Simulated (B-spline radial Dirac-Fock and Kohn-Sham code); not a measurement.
# Characteristic X-ray lines: Rf⁸³⁺

System: rutherfordium as Rf⁸³⁺, configuration [Ar] 3d3 (predicted ground configuration).

Method: Dirac-Fock energy differences between relaxed states, corrected for Breit and QED terms. Computed with a radial atomic solver. A line energy is the difference of two single-hole energies; the list is a selection of electric-dipole transitions between resolved j subshells. No correlation.

```tsv
line	energy (eV)	wavelength (Å)
K-M3	151901.2	0.081622
K-M2	150002.8	0.082655
K-L3	134184.9	0.092398
K-L2	126991.9	0.097632
L1-M3	25848.5	0.47966
L1-M2	23950.1	0.51768
L2-M1	22618.7	0.54815
L3-M1	15425.6	0.80375
```
